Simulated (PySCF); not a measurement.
Compound: Mo(OCMe2)(CO)5, C₈H₆MoO₆ (singlet state).
SMILES: `CC(C)=[O]->[Mo](<-[C-]#[O+])(<-[C-]#[O+])(<-[C-]#[O+])(<-[C-]#[O+])<-[C-]#[O+]`

The closed-shell ground state was solved at several levels (PySCF, density fitting, gas phase). Isolated species at its PBE0-D3(BJ)/def2-SVP geometry, gas phase. Atoms past krypton carry effective core potentials; spin–orbit coupling is left out.

```tsv
level	basis functions	HOMO (eV)	LUMO (eV)	gap (eV)	dipole (D)
wB97X-D/pcSseg-1 (def2-TZVP on Mo)	308	-7.80	-0.15	7.65	7.71
CAM-B3LYP/def2-SVPD	380	-7.27	-0.83	6.44	7.78
```

Q: Estimate the row for PBE0/pcSseg-1 (def2-TZVP on Mo), a basis of 308 functions; the other rows only guide the guess.

A: HOMO -6.26 eV, LUMO -1.84 eV, gap 4.42 eV, dipole 7.45 D.

Q: Over all these levels, which gives the widest orbital gap and which the narrowest?

A: wB97X-D/pcSseg-1 (def2-TZVP on Mo) (range-separated hybrid) has the widest, 7.65 eV, and PBE0/pcSseg-1 (def2-TZVP on Mo) (global hybrid, 25 % exact exchange) the narrowest, 4.42 eV. The two share the basis. From the narrowest to the widest the HOMO moves by -1.54 eV and the LUMO by +1.69 eV.

Q: How far do the dipole and the HOMO energy spread over the levels?

A: The dipole runs from 7.45 to 7.78 D (mean 7.65 D) and the HOMO from -7.80 to -6.26 eV.

Wall times with 21 atoms in the input: PBE0/pcSseg-1 Mo:def2-TZVP NMR shielding, 67 s; wB97X-D/pcSseg-1 Mo:def2-TZVP NMR shielding, 96 s; TDDFT CAM-B3LYP/def2-SVPD, 2.2 min. They ran on 2 threads of Intel Xeon 6975P-C. This isn't a like-for-like benchmark. The hosts were shared, so the times are rough.
